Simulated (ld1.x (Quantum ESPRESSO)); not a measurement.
# Building the RRKJ potential for mercury (revPBE, scalar-relativistic).

The input file (ld1.x (Quantum ESPRESSO) 7.5):

```
&input
   title='Hg', zed=80., rel=1, dft='REVPBE', iswitch=3,
   config='[Xe] 4f14 5d10 6s2 6p0',
   nld=3, rlderiv=2.25, eminld=-7.0, emaxld=5.0, deld=0.02
 /
 &inputp
   pseudotype=2, tm=.false., lloc=2,
   nlcc=.true., rcore=0.40,
   file_pseudopw='Hg.UPF', file_wfcaegen='ae.wfc', file_wfcncgen='nc.wfc', file_beta='beta', file_chi='chi'
 /
3
6S  1  0   2.00   0.00  1.70  1.70  0.0
5P  2  1   6.00   0.00  0.50  0.50  0.0
5D  3  2  10.00   0.00  2.05  2.05  0.0
 &test
   configts(1)='5p6 5d10 6s2 6p0'
 /
```

Command:

```bash
ld1.x < Hg.in > Hg.out
```

Resulting log (shortened: banner, matrices, multipoles, cross overlaps and the repeated all-electron block are left out):

```
[... start of the log left out ...]
     s(3P/3P) =  1.000000  <r> =   0.1821  <r2> =    0.0385  r(max) =   0.1662
     s(4S/4S) =  1.000000  <r> =   0.3992  <r2> =    0.1798  r(max) =   0.3746
     s(4P/4P) =  1.000000  <r> =   0.4254  <r2> =    0.2056  r(max) =   0.3938
     s(3D/3D) =  1.000000  <r> =   0.1650  <r2> =    0.0319  r(max) =   0.1361
     s(5S/5S) =  1.000000  <r> =   0.9016  <r2> =    0.9118  r(max) =   0.8232
     s(5P/5P) =  1.000000  <r> =   1.0398  <r2> =    1.2228  r(max) =   0.9328
     s(4D/4D) =  1.000000  <r> =   0.4489  <r2> =    0.2327  r(max) =   0.4037
     s(4F/4F) =  1.000000  <r> =   0.4825  <r2> =    0.2810  r(max) =   0.3653
     s(5D/5D) =  1.000000  <r> =   1.4982  <r2> =    2.6832  r(max) =   1.1682
     s(6S/6S) =  1.000000  <r> =   2.6984  <r2> =    8.4031  r(max) =   2.2100
     s(6P/6P) =  1.000000  <r> =   4.7558  <r2> =   27.5132  r(max) =   3.3803

     ------------------------ End of All-electron run ------------------------

     --------------------- Generating NC pseudopotential ---------------------

      Generating local pot.: lloc=2, matching radius rcloc =   2.0500

      Computing core charge for nlcc:

       r > 0.40 : true rho core
       r < 0.40 : rho core = a sin(br)/r    a= 263.19  b=   5.43

      Integrated core pseudo-charge :  38.94
     Message from routine compute phi:
     negative determinant

      ld=   0.758584 f2ae  1.309687 faenor  0.136419
           0        1280        1279   98.787725907021951

 %%%%%%%%%%%%%%%%%%%%%%%%%%%%%%%%%%%%%%%%%%%%%%%%%%%%%%%%%%%%%%%%%%%%%%%%%%%%%%
     Error in routine compute_chi (1):
     n is too large
 %%%%%%%%%%%%%%%%%%%%%%%%%%%%%%%%%%%%%%%%%%%%%%%%%%%%%%%%%%%%%%%%%%%%%%%%%%%%%%

     stopping ...
```

The run stopped because the Bessel-function wave could not be built (negative determinant in compute_phi), and the routine for χ then failed on it.

The run took about 0.16 s on one core of a shared server CPU.
